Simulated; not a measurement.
Cu(IMe)(CN) (C6H8CuN3), relaxed as a singlet with RKS PBE-D4/def2-SVP, starting from the GFN2-xTB geometry. Force threshold 0.03 eV/Å.

Start:

| atom | x (Å) | y (Å) | z (Å) |
| --- | --- | --- | --- |
| Cu1 | -1.791 | 0.104 | 1.186 |
| C2 | -0.162 | 0.005 | 0.114 |
| N3 | -0.003 | -0.607 | -1.081 |
| C4 | -1.022 | -1.327 | -1.794 |
| C5 | 1.277 | -0.451 | -1.534 |
| C6 | 1.938 | 0.275 | -0.602 |
| N7 | 1.046 | 0.545 | 0.397 |
| C8 | 1.369 | 1.298 | 1.578 |
| H9 | -1.206 | -0.862 | -2.764 |
| H10 | -0.714 | -2.363 | -1.951 |
| H11 | -1.942 | -1.312 | -1.211 |
| H12 | 1.609 | -0.862 | -2.465 |
| H13 | 2.953 | 0.614 | -0.572 |
| H14 | 0.482 | 1.375 | 2.205 |
| H15 | 2.162 | 0.800 | 2.140 |
| H16 | 1.704 | 2.301 | 1.307 |
| C17 | -3.366 | 0.203 | 2.210 |
| N18 | -4.335 | 0.264 | 2.836 |

```csv
step,energy (eV),largest force component (eV/Å),SCF passes
1,-55429.5700,3.080,23
2,-55429.7169,0.956,23
3,-55429.7375,0.156,23
4,-55429.7382,0.053,24
5,-55429.7383,0.008,24
```

Force components are those of the run's own axes.

End:

Cartesian coordinates in Å:
```
Cu -1.7481 0.1012 1.1576
C -0.1684 0.0083 0.1146
N 0.0063 -0.6111 -1.0944
C -1.0532 -1.3271 -1.7880
C 1.3043 -0.4625 -1.5573
C 1.9734 0.2733 -0.6123
N 1.0593 0.5478 0.3929
C 1.3451 1.3083 1.5997
H -1.2616 -0.8619 -2.7719
H -0.7755 -2.3894 -1.9365
H -1.9629 -1.2730 -1.1605
H 1.6460 -0.8847 -2.5073
H 3.0118 0.6169 -0.5782
H 0.4139 1.3577 2.1950
H 2.1340 0.8112 2.1983
H 1.6708 2.3366 1.3465
C -3.3044 0.1943 2.1789
N -4.2904 0.2541 2.8229
```

By distances, no bond broke or formed. The bond that changes most is Cu1–C2, from 1.95 to 1.90 Å (atoms count from 1).

No frequencies were taken in this run, so the end may be a saddle point.

Run time 16 s (2 threads of AMD EPYC 7R13 on a shared host and a share (18 GiB) of an NVIDIA H100 80GB HBM3), peak host memory 0.85 GiB.
